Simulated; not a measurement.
Cost and result up the ladder for Co2(CO)8 unbridged (Co2C8O8) (18 atoms). Charge 0, multiplicity 1. Geometry: r2SCAN-D4/def2-SVP.

```xyz
18

C    -0.2385    1.1850   -1.4898
C     1.3858   -0.8445   -2.1892
C    -1.5071   -1.1448   -1.9553
C     0.1974   -1.9050   -0.0173
C     1.7352    0.5297    0.6238
C     0.2336   -0.3135    2.6953
C    -0.1142    2.3018    1.4499
C    -1.6891    0.1925    0.8815
Co   -0.0321   -0.5505   -1.1497
Co    0.0341    0.5510    1.1492
O    -0.3782    2.2797   -1.8163
O     2.2412   -1.0694   -2.9196
O    -2.4056   -1.5530   -2.5398
O     0.3448   -2.8484    0.6253
O     2.8597    0.5649    0.3813
O     0.3556   -0.7912    3.7310
O    -0.2002    3.4105    1.7310
O    -2.8224    0.0053    0.8086
```

The program on 2 threads of AMD EPYC 7R13 on a shared host and a share (18 GiB) of an NVIDIA H100 80GB HBM3. Times are rough, and most runs start from the orbitals of an earlier one. No level here is sound enough to serve as a yardstick. Binding counts from free atoms at the same level (C triplet, Co quartet, O triplet; other spins of the atoms weren't run), without zero-point energy or a counterpoise term.

Single mean-field runs in def2-TZVP are fitted with def2-universal-jkfit. No other spin state of charge 0 was run. Another isomer (singlet) lies 0.09 eV lower at PBE-D4/def2-TZVP; other spin states weren't run for this one.

Run but left out: MP2/def2-TZVP, CCSD(T)/def2-SVP (restricted singlet, unstable towards broken spin symmetry).

```
                         level  functions  wall time
               PBE-D4/def2-SVP        286      2.4 s
              PBE0-D4/def2-SVP        286      2.8 s
             PBE0-D4/def2-TZVP        586      3.2 s
PBE-D4/def2-TZVP (with forces)        586      3.3 s
           r2SCAN-D4/def2-TZVP        586      3.7 s
              B97M-V/def2-TZVP        586      4.7 s
```

Q: Estimate what each level gives for the binding energy per atom (eV).

A: 
| level | binding energy per atom (eV) | remarks |
| --- | --- | --- |
| PBE-D4/def2-SVP | 6.33 | restricted SCF unstable in HF |
| PBE0-D4/def2-SVP | 5.71 | restricted SCF unstable in HF |
| PBE0-D4/def2-TZVP | 5.59 | restricted SCF unstable in HF |
| PBE-D4/def2-TZVP (with forces) | 6.14 | restricted SCF unstable in HF |
| r2SCAN-D4/def2-TZVP | 5.79 | restricted SCF unstable in HF |
| B97M-V/def2-TZVP | 5.62 | restricted SCF unstable in HF |
